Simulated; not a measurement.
Values are calculated unless marked as measured or tabulated.
Gd II, 63 electrons, occupied as [Xe] 4f7 5d1 6s1. Code: a radial shooting solver on a logarithmic mesh with Libxc functionals. Model: scalar-relativistic Kohn-Sham, PBEsol, spin-polarised, spherical densities, point nucleus; open shells are filled with parallel spins first (spin-orbit coupling, left out, can overturn this in heavy ions).

Normalised radial functions P(r) = r R(r), r in bohr:

r         5p down    5d up
0.00124    0.0014   0.0000
0.001444   0.0018   0.0000
0.001681   0.0023   0.0000
0.001957   0.0030   0.0000
0.002278   0.0039   0.0000
0.002652   0.0050   0.0000
0.003087   0.0065   0.0000
0.003594   0.0084   0.0001
0.004184   0.0109   0.0001
0.00487    0.0140   0.0002
0.00567    0.0180   0.0002
0.006601   0.0231   0.0004
0.007684   0.0296   0.0006
0.008946   0.0376   0.0009
0.01041    0.0475   0.0013
0.01212    0.0597   0.0019
0.01411    0.0742   0.0029
0.01643    0.0914   0.0043
0.01913    0.1110   0.0063
0.02227    0.1327   0.0092
0.02592    0.1557   0.0133
0.03018    0.1784   0.0190
0.03513    0.1983   0.0268
0.0409     0.2124   0.0373
0.04762    0.2163   0.0509
0.05543    0.2054   0.0681
0.06453    0.1752   0.0889
0.07513    0.1224   0.1126
0.08746    0.0468   0.1378
0.1026    -0.0524   0.1628
0.1195    -0.1539   0.1807
0.1391    -0.2446   0.1874
0.1619    -0.3022   0.1770
0.1885    -0.3047   0.1441
0.2195    -0.2372   0.0865
0.2555    -0.0999   0.0064
0.2974     0.0857  -0.0878
0.3463     0.2777  -0.1809
0.4031     0.4219  -0.2539
0.4693     0.4673  -0.2874
0.5463     0.3851  -0.2675
0.636      0.1806  -0.1905
0.7404    -0.1066  -0.0638
0.8619    -0.4155   0.0954
1.003     -0.6827   0.2653
1.168     -0.8596   0.4231
1.36      -0.9222   0.5498
1.583     -0.8740   0.6331
1.843     -0.7425   0.6682
2.146     -0.5682   0.6577
2.498     -0.3920   0.6095
2.908     -0.2434   0.5339
3.385     -0.1350   0.4406
3.941     -0.0656   0.3387
4.588     -0.0272   0.2392
5.341     -0.0095   0.1540
6.218     -0.0027   0.0896
7.239     -0.0006   0.0464
8.427     -0.0001   0.0208
9.81      0.0000   0.0079
11.42     0.0000   0.0025

5p down: eigenvalue -31.717 eV, 3 radial nodes at r = 0.0946, 0.278, 0.702 bohr, <r> = 1.58 bohr, 90 % of the charge inside 2.31 bohr. 5d up: eigenvalue -9.074 eV, 2 radial nodes at r = 0.258, 0.789 bohr, <r> = 2.51 bohr, 90 % of the charge inside 3.95 bohr.

The calculation behind this took 0.39 s on one thread of Arm Neoverse N1. The host was shared with other jobs.
